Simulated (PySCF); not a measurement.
Compound: 2,6-lutidine, C7H9N.
Cartesian coordinates in Å at the PBE0-D3(BJ)/def2-TZVP level; atoms count from 1:
```
atom  x, y, z in Å
C1    -2.2901   -1.0236    0.7415
C2    -1.1195   -0.2262    0.2561
C3    -1.2737    1.0880   -0.1751
C4    -0.1579    1.7841   -0.6032
C5     1.0729    1.1535   -0.5890
C6     1.1453   -0.1631   -0.1442
C7     2.4524   -0.8922   -0.1017
N8     0.0677   -0.8313    0.2661
H9    -3.1174   -0.9876    0.0287
H10   -2.6615   -0.6281    1.6913
H11   -1.9921   -2.0598    0.8922
H12   -2.2541    1.5501   -0.1739
H13   -0.2470    2.8088   -0.9466
H14    1.9682    1.6678   -0.9188
H15    2.2847   -1.9306    0.1788
H16    2.9547   -0.8601   -1.0717
H17    3.1278   -0.4380    0.6289
```

Computed with PySCF at wB97X-D/pcSseg-2, non-relativistic, on one gas-phase PBE0-D3(BJ)/def2-TZVP geometry that isn't relaxed in the solvent. The solvent is an IEF-PCM continuum (cavity from Bondi-type radii × 1.2). Specific hydrogen bonds and non-electrostatic terms are outside this model.

Gas phase at wB97X-D/pcSseg-2: HOMO -8.77 eV, LUMO 1.24 eV, dipole 1.60 D.

**Question.** What does the continuum do to the energy, the frontier levels and the dipole at wB97X-D/pcSseg-2 in chloroform?

**Answer.** 
| solvent | ε | E(solvent) − E(gas) (kJ/mol) | polarisation term (kJ/mol) | distortion of the solute (kJ/mol) | HOMO (eV) | LUMO (eV) | dipole (D) |
| --- | --- | --- | --- | --- | --- | --- | --- |
| chloroform | 4.711 | -12.91 | -14.79 | 1.88 | -8.77 | 1.20 | 2.18 |

Polarisation term: ½ Σ q·V over the induced surface charges. Distortion: the rise of the solute's own energy as its density leaves the gas-phase optimum.

**Question.** Which radius a makes the point-dipole formula ΔE = −[(ε − 1)/(2ε + 1)]·μ²/a³ give the value in chloroform, with the gas-phase dipole?

**Answer.** μ = 0.630 au and |ΔE| = 0.00492 Eh give a = 1.62 Å; the farthest nucleus lies 3.27 Å from the centroid of the nuclei, so such a sphere wouldn't even hold the nuclei. The formula assumes a rigid point dipole at the centre of a sphere.

**Question.** Give the dipole vector in the frame of the coordinates (D, pointing from negative to positive charge), gas and chloroform.

**Answer.** Gas (-0.12, 1.53, -0.47), solvent (-0.17, 2.08, -0.64). Its length changes by +36 % and its direction by less than 1°.

Time: 4.2 min wall, 7.4 min CPU; peak memory 2.7 GiB. Hardware: 2 threads of an Intel Xeon at 2.50 GHz, no GPU, on a shared host. This is the whole shielding run at wB97X-D/pcSseg-2 in chloroform, SCF included.

The pairwise dispersion term of wB97X-D wasn't added to the energies; at a given geometry it leaves orbitals and properties as they are.
